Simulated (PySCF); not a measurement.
Level of theory: TPSSh-D3(BJ)/def2-TZVP // B3LYP-D3(BJ)/def2-TZVP (PySCF).

```python
import json, numpy as np
from pyscf import gto, dft
from fastk import lowrank_exchange
atoms = """
C      1.800409     0.662274     0.410646
C      0.704239     0.075586    -0.053211
O     -0.510581     0.228079     0.532533
C     -1.589876    -0.427817    -0.116262
H      2.745049     0.504160    -0.086960
H      1.772223     1.300011     1.283779
H      0.719856    -0.565887    -0.930913
H     -2.478178    -0.233489     0.480276
H     -1.741506    -0.034926    -1.126407
H     -1.421632    -1.507990    -0.169402
"""
def scf(charge, spin, dm0=None):
    mol = gto.M(atom=atoms, basis='def2-tzvp', ecp={}, charge=charge, spin=spin, verbose=4, max_memory=3780)
    mf = dft.KS(mol, xc='tpssh').density_fit(auxbasis="def2-universal-jkfit")
    mf.disp = 'd3bj'
    mf.grids.level = 3
    mf.conv_tol = 1e-8
    mf.max_cycle = 60
    mf.kernel(dm0)
    if not mf.converged:
        mf = mf.newton().run(mf.mo_coeff, mf.mo_occ).undo_soscf()
    return mf
mf = scf(0, 0)
lowrank_exchange(mf)  # same exchange matrices as the stock routine, built faster for response steps
e, occ = np.ravel(mf.mo_energy), np.ravel(mf.mo_occ)
ev = 27.211386245988
occupied, empty = np.sort(e[occ > 0]) * ev, np.sort(e[occ == 0]) * ev
print("highest occupied levels (eV):", np.round(occupied[-6:], 3))
print("lowest empty levels (eV):", np.round(empty[:6], 3))
res = dict(converged=bool(mf.converged), energy=mf.e_tot, dispersion=float(mf.get_dispersion()) if mf.do_disp() else 0.0, nlc=bool(mf.do_nlc()), nao=mf.mol.nao, cycles=mf.cycles,
           occupied=occupied[-8:].tolist(), empty=empty[:8].tolist(), dipole=mf.dip_moment().tolist(), s2=float(mf.spin_square()[0]),
           mulliken=mf.mulliken_pop(verbose=3)[1].tolist(), meta_lowdin=mf.mulliken_meta(verbose=3)[1].tolist())
mf.grids = dft.gen_grid.Grids(mf.mol).set(level=2).build()  # coarser grid for the response steps
for singlet, n in ((True, 6), (False, 3)):
    td = mf.TDA(); td.singlet = singlet; td.nstates = n; td.conv_tol = 1e-4; td.kernel(); td.analyze(verbose=3)
    res["singlets" if singlet else "triplets"] = dict(e=(td.e * ev).tolist(), converged=np.ravel(td.converged).tolist(), f=td.oscillator_strength().tolist() if singlet else None)
dm = mf.make_rdm1()
res["vertical"] = []
for charge, spin in [(1, 1)]:
    ion = scf(charge, spin, np.array([dm / 2, dm / 2]) if dm.ndim == 2 else dm.sum(0))
    res["vertical"].append(dict(charge=charge, spin=spin, energy=ion.e_tot, converged=bool(ion.converged), s2=float(ion.spin_square()[0]), homo=float(np.ravel(ion.mo_energy)[np.ravel(ion.mo_occ) > 0].max() * ev)))
json.dump(res, open("result.json", "w"))
```

Output (fastk is a local helper that only speeds up exchange builds; the second block of atomic charges is the meta-Löwdin one):

```
nuclear repulsion = 119.610572199352
number of shells = 68
number of NR pGTOs = 232
number of NR cGTOs = 160
basis = def2-tzvp
ecp = {}

******** <class 'pyscf.df.df_jk.DFRKS'> ********
method = DFRKS
initial guess = minao
damping factor = 0
level_shift factor = 0
DIIS = <class 'pyscf.scf.diis.CDIIS'>
diis_start_cycle = 1
diis_space = 8
diis_damp = 0
SCF conv_tol = 1e-08
SCF conv_tol_grad = None
SCF max_cycles = 60
direct_scf = False
XC library pyscf.dft.libxc version 7.1.2
    S. Lehtola, C. Steigemann, M. J. T. Oliveira, and M. A. L. Marques,  SoftwareX 7, 1–5 (2018)
XC functionals = tpssh
    V. N. Staroverov, G. E. Scuseria, J. Tao, and J. P. Perdew,  J. Chem. Phys. 119, 12129 (2003)
radial grids:
    Treutler-Ahlrichs [JCP 102, 346 (1995); DOI:10.1063/1.469408] (M4) radial grids

becke partition: Becke, JCP 88, 2547 (1988); DOI:10.1063/1.454033
grids dens level: 3
symmetrized grids: False
small_rho_cutoff = 0
Initial guess from minao.
tot grids = 115288
******** <class 'pyscf.df.df.DF'> ********
auxbasis = def2-universal-jkfit
Calc dispersion correction with DFTD3.
Parameters: xc=tpssh, version=d3bj, atm=False
init E= -193.466924590176
  HOMO = -0.290276587485391  LUMO = -0.0654831716964885  gap/eV = 6.11694
cycle= 1 E= -193.134682152311  delta_E= 0.332  |g|= 0.592  |ddm|= 2.19
  HOMO = -0.117138735802044  LUMO = 0.0481224064263444  gap/eV = 4.49698
cycle= 2 E= -193.037094480526  delta_E= 0.0976  |g|= 0.926  |ddm|= 1.36
  HOMO = -0.207646006660433  LUMO = 0.0170294170549461  gap/eV = 6.11373
cycle= 3 E= -193.201037219241  delta_E= -0.164  |g|= 0.133  |ddm|= 0.982
  HOMO = -0.216984246892789  LUMO = 0.0063907567223751  gap/eV = 6.07834
cycle= 4 E= -193.203926256593  delta_E= -0.00289  |g|= 0.054  |ddm|= 0.104
  HOMO = -0.214411783043573  LUMO = 0.00863982273945751  gap/eV = 6.06954
cycle= 5 E= -193.204480989424  delta_E= -0.000555  |g|= 0.0258  |ddm|= 0.0497
  HOMO = -0.212964976970085  LUMO = 0.010194221809769  gap/eV = 6.07247
cycle= 6 E= -193.204657365831  delta_E= -0.000176  |g|= 0.0041  |ddm|= 0.0207
  HOMO = -0.213433878415135  LUMO = 0.0097427024008141  gap/eV = 6.07294
cycle= 7 E= -193.204661268822  delta_E= -3.9e-06  |g|= 0.000709  |ddm|= 0.00347
  HOMO = -0.213408757406626  LUMO = 0.00979066937471629  gap/eV = 6.07357
cycle= 8 E= -193.204661370688  delta_E= -1.02e-07  |g|= 0.000271  |ddm|= 0.000557
  HOMO = -0.213413462859432  LUMO = 0.00978547369973271  gap/eV = 6.07355
cycle= 9 E= -193.204661387604  delta_E= -1.69e-08  |g|= 3.38e-05  |ddm|= 0.000179
  HOMO = -0.213413947942001  LUMO = 0.00978437218574513  gap/eV = 6.07354
cycle= 10 E= -193.204661387883  delta_E= -2.79e-10  |g|= 5.05e-06  |ddm|= 2.83e-05
  HOMO = -0.213414035246128  LUMO = 0.00978406986547853  gap/eV = 6.07353
Extra cycle  E= -193.204661387878  delta_E= 5.68e-12  |g|= 7.63e-06  |ddm|= 9.01e-06
converged SCF energy = -193.204661387878
highest occupied levels (eV): [-12.229 -10.537 -10.212  -9.051  -8.664  -5.807]
lowest empty levels (eV): [0.266 1.259 1.889 2.449 2.672 2.945]
Calc dispersion correction with DFTD3.
Parameters: xc=tpssh, version=d3bj, atm=False
Dipole moment(X, Y, Z, Debye): -0.96341, -0.95512, -1.08972
 ** Mulliken atomic charges  **
charge of    0C =     -0.30165
charge of    1C =      0.02612
charge of    2O =     -0.23183
charge of    3C =     -0.20943
charge of    4H =      0.12983
charge of    5H =      0.12150
charge of    6H =      0.08537
charge of    7H =      0.13943
charge of    8H =      0.12068
charge of    9H =      0.11998
 ** Mulliken atomic charges  **
charge of    0C =     -0.33456
charge of    1C =      0.09264
charge of    2O =     -0.33257
charge of    3C =     -0.10525
charge of    4H =      0.12577
charge of    5H =      0.12397
charge of    6H =      0.09801
charge of    7H =      0.12898
charge of    8H =      0.10179
charge of    9H =      0.10121
tot grids = 77064

******** <class 'pyscf.tdscf.rks.TDA'> for <class 'pyscf.df.df_jk.DFRKS'> ********
nstates = 6 singlet
deg_eia_thresh = 1.000e-03
wfnsym = None
conv_tol = 0.0001
eigh lindep = 1e-12
eigh level_shift = 0
eigh max_cycle = 100

Excitation energies (eV)
[6.58838945 6.99582602 7.18581145 7.69554082 7.93827528 8.26800222]

** Singlet excitation energies and oscillator strengths **
Excited State   1:      6.58839 eV    188.19 nm  f=0.0213
Excited State   2:      6.99583 eV    177.23 nm  f=0.5051
Excited State   3:      7.18581 eV    172.54 nm  f=0.0023
Excited State   4:      7.69554 eV    161.11 nm  f=0.0003
Excited State   5:      7.93828 eV    156.19 nm  f=0.0112
Excited State   6:      8.26800 eV    149.96 nm  f=0.0006

******** <class 'pyscf.tdscf.rks.TDA'> for <class 'pyscf.df.df_jk.DFRKS'> ********
nstates = 3 triplet
deg_eia_thresh = 1.000e-03
wfnsym = None
conv_tol = 0.0001
eigh lindep = 1e-12
eigh level_shift = 0
eigh max_cycle = 100

Excitation energies (eV)
[4.1859744  6.47846755 6.94657703]

** Triplet excitation energies and oscillator strengths **
Excited State   1:      4.18597 eV    296.19 nm  f=0.0000
Excited State   2:      6.47847 eV    191.38 nm  f=0.0000
Excited State   3:      6.94658 eV    178.48 nm  f=0.0000

nuclear repulsion = 119.610572199352
number of shells = 68
number of NR pGTOs = 232
number of NR cGTOs = 160
basis = def2-tzvp
ecp = {}

******** <class 'pyscf.df.df_jk.DFUKS'> ********
method = DFUKS
initial guess = minao
damping factor = 0
level_shift factor = 0
DIIS = <class 'pyscf.scf.diis.CDIIS'>
diis_start_cycle = 1
diis_space = 8
diis_damp = 0
SCF conv_tol = 1e-08
SCF conv_tol_grad = None
SCF max_cycles = 60
direct_scf = False
number electrons alpha = 16  beta = 15
XC library pyscf.dft.libxc version 7.1.2
    S. Lehtola, C. Steigemann, M. J. T. Oliveira, and M. A. L. Marques,  SoftwareX 7, 1–5 (2018)
XC functionals = tpssh
    V. N. Staroverov, G. E. Scuseria, J. Tao, and J. P. Perdew,  J. Chem. Phys. 119, 12129 (2003)
radial grids:
    Treutler-Ahlrichs [JCP 102, 346 (1995); DOI:10.1063/1.469408] (M4) radial grids

becke partition: Becke, JCP 88, 2547 (1988); DOI:10.1063/1.454033
grids dens level: 3
symmetrized grids: False
small_rho_cutoff = 0
tot grids = 115288
******** <class 'pyscf.df.df.DF'> ********
auxbasis = def2-universal-jkfit
Calc dispersion correction with DFTD3.
Parameters: xc=tpssh, version=d3bj, atm=False
init E= -193.204661387878
  alpha nocc = 16  HOMO = -0.213414186058198  LUMO = 0.00978434956388341
  beta  nocc = 15  HOMO = -0.318406125546544  LUMO = -0.213414186058198

WARN: HOMO -0.213414186058198 >= LUMO -0.213414186058198

cycle= 1 E= -192.838925407983  delta_E= 0.366  |g|= 0.282  |ddm|= 0.489
  alpha nocc = 16  HOMO = -0.577707544707536  LUMO = -0.304595208333847
  beta  nocc = 15  HOMO = -0.591822626397794  LUMO = -0.515439275966912
  HOMO = -0.577707544708  LUMO = -0.515439275967  gap/eV = 1.69441
cycle= 2 E= -192.820680352384  delta_E= 0.0182  |g|= 0.378  |ddm|= 0.545
  alpha nocc = 16  HOMO = -0.518215818194715  LUMO = -0.234625489839651
  beta  nocc = 15  HOMO = -0.569610777234573  LUMO = -0.435524954935012
  HOMO = -0.518215818195  LUMO = -0.435524954935  gap/eV = 2.25013
cycle= 3 E= -192.885447424427  delta_E= -0.0648  |g|= 0.0676  |ddm|= 0.24
  alpha nocc = 16  HOMO = -0.511342529372509  LUMO = -0.222491023652868
  beta  nocc = 15  HOMO = -0.561709273641557  LUMO = -0.424868681476699
  HOMO = -0.511342529373  LUMO = -0.424868681477  gap/eV = 2.35307
cycle= 4 E= -192.886683002527  delta_E= -0.00124  |g|= 0.0411  |ddm|= 0.0509
  alpha nocc = 16  HOMO = -0.511558461007734  LUMO = -0.223476878752123
  beta  nocc = 15  HOMO = -0.557695663781022  LUMO = -0.421796052272153
  HOMO = -0.511558461008  LUMO = -0.421796052272  gap/eV = 2.44256
cycle= 5 E= -192.887185239022  delta_E= -0.000502  |g|= 0.0241  |ddm|= 0.0346
  alpha nocc = 16  HOMO = -0.512262104310707  LUMO = -0.222115848829898
  beta  nocc = 15  HOMO = -0.559796917665571  LUMO = -0.421038026684347
  HOMO = -0.512262104311  LUMO = -0.421038026684  gap/eV = 2.48233
cycle= 6 E= -192.887471640712  delta_E= -0.000286  |g|= 0.00306  |ddm|= 0.0143
  alpha nocc = 16  HOMO = -0.513050678365424  LUMO = -0.222267872380161
  beta  nocc = 15  HOMO = -0.560423042611564  LUMO = -0.420837931167593
  HOMO = -0.513050678365  LUMO = -0.420837931168  gap/eV = 2.50924
cycle= 7 E= -192.887483328467  delta_E= -1.17e-05  |g|= 0.00126  |ddm|= 0.00464
  alpha nocc = 16  HOMO = -0.513254853141518  LUMO = -0.222340016847799
  beta  nocc = 15  HOMO = -0.560571502688249  LUMO = -0.420820855138953
  HOMO = -0.513254853142  LUMO = -0.420820855139  gap/eV = 2.51526
cycle= 8 E= -192.887484973851  delta_E= -1.65e-06  |g|= 0.000471  |ddm|= 0.00198
  alpha nocc = 16  HOMO = -0.51323858630408  LUMO = -0.222312838321347
  beta  nocc = 15  HOMO = -0.560551794144671  LUMO = -0.420772148586998
  HOMO = -0.513238586304  LUMO = -0.420772148587  gap/eV = 2.51614
cycle= 9 E= -192.887485108573  delta_E= -1.35e-07  |g|= 0.00032  |ddm|= 0.000608
  alpha nocc = 16  HOMO = -0.513223216779057  LUMO = -0.222300345129582
  beta  nocc = 15  HOMO = -0.560580224337594  LUMO = -0.420755700246882
  HOMO = -0.513223216779  LUMO = -0.420755700247  gap/eV = 2.51617
cycle= 10 E= -192.887485164315  delta_E= -5.57e-08  |g|= 8.94e-05  |ddm|= 0.000258
  alpha nocc = 16  HOMO = -0.513225616962828  LUMO = -0.222303013538145
  beta  nocc = 15  HOMO = -0.560589748534067  LUMO = -0.42076259798996
  HOMO = -0.513225616963  LUMO = -0.42076259799  gap/eV = 2.51605
cycle= 11 E= -192.887485168677  delta_E= -4.36e-09  |g|= 1.5e-05  |ddm|= 8.46e-05
  alpha nocc = 16  HOMO = -0.513228223367403  LUMO = -0.222306261775678
  beta  nocc = 15  HOMO = -0.560588638261039  LUMO = -0.420765068154104
  HOMO = -0.513228223367  LUMO = -0.420765068154  gap/eV = 2.51605
Extra cycle  E= -192.887485168808  delta_E= -1.32e-10  |g|= 1.04e-05  |ddm|= 1.97e-05
converged SCF energy = -192.887485168808  <S^2> = 0.76000239  2S+1 = 2.0099775
```

Cost: roughly 5 core-minutes.
